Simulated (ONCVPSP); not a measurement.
S: ONCV pseudisation with PBE, scalar-relativistic reference atom.

ONCVPSP 4.0.1 was run on this input:

```
# ATOM AND REFERENCE CONFIGURATION
# atsym  z   nc   nv     iexc    psfile
  S 16.00    3    2        4      upf
#
#   n    l    f
    1    0    2.00
    2    0    2.00
    2    1    6.00
    3    0    2.00
    3    1    4.00
#
# PSEUDOPOTENTIAL AND OPTIMIZATION
# lmax
    2
#
#   l,   rc,      ep,       ncon, nbas, qcut
    0    1.40    0.00    4    7    5.10
    1    1.25    0.00    4    8    5.40
    2    1.25    0.18    4    8    9.20
#
# LOCAL POTENTIAL
# lloc, lpopt,  rc(5),   dvloc0
    4    5    1.00    2.00
#
# VANDERBILT-KLEINMAN-BYLANDER PROJECTORs
# l, nproj, debl
    0    2    3.00
    1    2    2.00
    2    2    2.80
#
# MODEL CORE CHARGE
# icmod, fcfact, rcfact
    3    1.75    1.30
#
# LOG DERIVATIVE ANALYSIS
# epsh1, epsh2, depsh
   -2.00    5.00    0.02
#
# OUTPUT GRID
# rlmax, drl
    6.00    0.01
#
# TEST CONFIGURATIONS
# ncnf
    4
# nvcnf
#   n    l    f
    2
    3    0    2.00
    3    1    3.00
#
    2
    3    0    2.00
    3    1    2.00
#
    2
    3    0    2.00
    3    1    1.00
#
    2
    3    0    0.00
    3    1    6.00
#
```

Command:

```bash
oncvpsp.x < S.dat > S.out
```

The program printed (shortened: citation, most of the input echo, consistency checks and plot data are left out):

```
ONCVPSP  (Optimized Norm-Conservinng Vanderbilt PSeudopotential)
scalar-relativistic version 4.0.1

#   n    l    f        energy (Ha)
    1    0    2.00    -8.8416530E+01
    2    0    2.00    -7.7801439E+00
    2    1    6.00    -5.7514782E+00
    3    0    2.00    -6.3416348E-01
    3    1    4.00    -2.5756665E-01

Reference configufation results
  iterations    24
  all-electron total energy (Ha)   -3.99045897D+02

Begin loop to  construct optimized pseudo wave functions
and semi-local pseudopoentials for all angular momenta

   Wellstate for l =  0  n =  5
     eigenvalue =   2.3658
     asymptotic potential =   2.8658
     half-point radius =  3.3419

Calculating optimized projector #   1

 for l=   0

    Fraction of norm inside rc  0.360535
    Optimizing pswf for qcut=   5.10 a_B^-1,  ecut=  12.99 Ha
    Residual kinetic energy error=  9.19D-04 Ha

    Energy error per electron        Cutoff
         Ha          eV             Ha
         0.01000     0.27211        9.05
         0.00100     0.02721       13.00
         0.00010     0.00272       39.36
         0.00001     0.00027       56.03

Calculating optimized projector #   2

 for l=   0

    Fraction of norm inside rc  0.088334
    Optimizing pswf for qcut=   5.10 a_B^-1,  ecut=  12.99 Ha
    Residual kinetic energy error=  2.25D-03 Ha

    Energy error per electron        Cutoff
         Ha          eV             Ha
         0.01000     0.27211       10.42
         0.00100     0.02721       17.28
         0.00010     0.00272       75.28
         0.00001     0.00027       91.95

   Wellstate for l =  1  n =  4
     eigenvalue =   1.7424
     asymptotic potential =   2.2424
     half-point radius =  2.5681

Calculating optimized projector #   1

 for l=   1

    Fraction of norm inside rc  0.162829
    Optimizing pswf for qcut=   5.41 a_B^-1,  ecut=  14.63 Ha
    Residual kinetic energy error=  3.06D-04 Ha

    Energy error per electron        Cutoff
         Ha          eV             Ha
         0.01000     0.27211        4.03
         0.00100     0.02721        6.08
         0.00010     0.00272       81.15
         0.00001     0.00027      132.14

Calculating optimized projector #   2

 for l=   1

    Fraction of norm inside rc  0.161316
    Optimizing pswf for qcut=   5.41 a_B^-1,  ecut=  14.63 Ha
    Residual kinetic energy error=  1.61D-02 Ha

    Energy error per electron        Cutoff
         Ha          eV             Ha
         0.01000     0.27211       26.70
         0.00100     0.02721      149.48
         0.00010     0.00272      176.62
         0.00001     0.00027      228.00

   Wellstate for l =  2  n =  3
     eigenvalue =   0.1800
     asymptotic potential =   0.6800
     half-point radius =  7.4460

   Wellstate for l =  2  n =  5
     eigenvalue =   2.9800
     asymptotic potential =   3.4800
     half-point radius =  3.3408

Calculating optimized projector #   1

 for l=   2

    Fraction of norm inside rc  0.041274
    Optimizing pswf for qcut=   9.22 a_B^-1,  ecut=  42.46 Ha
    Residual kinetic energy error=  9.60D-06 Ha

    Energy error per electron        Cutoff
         Ha          eV             Ha
         0.01000     0.27211       13.09
         0.00100     0.02721       25.05
         0.00010     0.00272       34.28
         0.00001     0.00027       42.90

Calculating optimized projector #   2

 for l=   2

    Fraction of norm inside rc  0.123280
    Optimizing pswf for qcut=   9.22 a_B^-1,  ecut=  42.46 Ha
    Residual kinetic energy error=  3.46D-04 Ha

    Energy error per electron        Cutoff
         Ha          eV             Ha
         0.01000     0.27211       28.65
         0.00100     0.02721       38.48
         0.00010     0.00272       55.11
         0.00001     0.00027      140.39

Construct Vanderbilt / Kleinmman-Bylander projectors

B matrix Hermiticity error, ll=   0
   1   2   -1.7991E-04

  Orthonormal projector coefficients  1.1198E+01  1.1786E+00

B matrix Hermiticity error, ll=   1
   1   2    1.1185E-04

  Orthonormal projector coefficients  4.0012E+01  3.5020E+00

B matrix Hermiticity error, ll=   2
   1   2   -4.8501E-05

  Orthonormal projector coefficients -3.8874E+00 -1.1998E+00

Model core correction analysis
  based on d2Exc/dn_idn_j

d2excae - all-electron derivatives

   -3.565429D-02   -2.889825D-02
   -2.889905D-02   -2.683391D-02

d2excps - pseudofunction derivatives with no core correction

   -3.769109D-02   -3.028307D-02
   -3.028457D-02   -2.768118D-02

rms 2nd derivative error    1.475114E-03

rmatch, rhocmatch    0.9246    1.9244

Teter function model core charge with specified parameters

d2excps - pseudofunction derivatives with core correction

   -3.613780D-02   -2.927824D-02
   -2.927963D-02   -2.703339D-02

rms 2nd derivative error    3.751020E-04

Pseudoatom total energy  -10.097944

Diagnostic tests using Vanderbilt-Kleinman-Bylander pseudopotentials
  1 or more projectors used as specified by nproj input data

   l    rcore       rmatch      e in        delta e   norm test  slope test

   0   1.4055085   1.4481828  -0.6341635  -0.0000054   1.0000350   1.0001335
   0   1.4055085   1.4481828   2.3658365   0.0000001   1.0003273   1.0003273

   1   1.2545034   1.2925929  -0.2575667   0.0000060   1.0000367   1.0000253
   1   1.2545034   1.2925929   1.7424333   0.0000279   1.0001985   1.0001985

   2   1.2545034   1.2925929   0.1800000   0.0000195   1.0000700   1.0000700
   2   1.2545034   1.2925929   2.9800000   0.0000062   1.0002148   1.0002148

 Testing for bound ghosts
   n   l    E NL Schr. Eq   E Basis Diag.   E Cutoff

   1   0       -0.634169       -0.625885     94.45

   2   1       -0.257561       -0.198978    190.65

 Testing for highly-localized positive-energy ghosts
       l    <radius>/rc     E Basis Diag.   E Cutoff

       0        0.455346        4.314470     94.45  WARNING - GHOST(+)

Test configuration 0

   n   l     f        eae           eps        diff
   1   0  2.0000  -88.41652986
   2   0  2.0000   -7.78014389
   2   1  6.0000   -5.75147815
   3   0  2.0000   -0.63416348   -0.63416888   -5.40D-06
   3   1  4.0000   -0.25756665   -0.25756062    6.03D-06

    Total energies and differences
      AE_ref= -3.99045897D+02  AE_tst= -3.99045897D+02  dif=  0.00D+00
      PS_ref= -1.00979442D+01  PS_tst= -1.00979442D+01  dif=  1.78D-15
      PSP excitation error= -1.78D-15

Test configuration 1

   n   l     f        eae           eps        diff
   1   0  2.0000  -88.85691563
   2   0  2.0000   -8.21160838
   2   1  6.0000   -6.18387562
   3   0  2.0000   -1.01539259   -1.01533266    5.99D-05
   3   1  3.0000   -0.61723853   -0.61717048    6.81D-05

    Total energies and differences
      AE_ref= -3.99045897D+02  AE_tst= -3.98613400D+02  dif=  4.32D-01
      PS_ref= -1.00979442D+01  PS_tst= -9.66544093D+00  dif=  4.33D-01
      PSP excitation error= -6.32D-06

Test configuration 2

   n   l     f        eae           eps        diff
   1   0  2.0000  -89.38912480
   2   0  2.0000   -8.72563029
   2   1  6.0000   -6.69971000
   3   0  2.0000   -1.44776377   -1.44738584    3.78D-04
   3   1  2.0000   -1.02822291   -1.02782030    4.03D-04

    Total energies and differences
      AE_ref= -3.99045897D+02  AE_tst= -3.97794495D+02  dif=  1.25D+00
      PS_ref= -1.00979442D+01  PS_tst= -8.84668470D+00  dif=  1.25D+00
      PSP excitation error=  1.42D-04

Test configuration 3

   n   l     f        eae           eps        diff
   1   0  2.0000  -90.00433218
   2   0  2.0000   -9.31180095
   2   1  6.0000   -7.28871568
   3   0  2.0000   -1.91986780   -1.91861044    1.26D-03
   3   1  1.0000   -1.48007002   -1.47872897    1.34D-03

    Total energies and differences
      AE_ref= -3.99045897D+02  AE_tst= -3.96543479D+02  dif=  2.50D+00
      PS_ref= -1.00979442D+01  PS_tst= -7.59639546D+00  dif=  2.50D+00
      PSP excitation error=  8.69D-04

Test configuration 4

   n   l     f        eae           eps        diff
   1   0  2.0000  -88.52172130
   2   0  2.0000   -7.88343995
   2   1  6.0000   -5.85369650
   3   1  6.0000   -0.29678468   -0.29675420    3.05D-05

    Total energies and differences
      AE_ref= -3.99045897D+02  AE_tst= -3.98283720D+02  dif=  7.62D-01
      PS_ref= -1.00979442D+01  PS_tst= -9.33577189D+00  dif=  7.62D-01
      PSP excitation error=  3.96D-06
```

The run took about 2.5 s on one core of a shared server CPU.
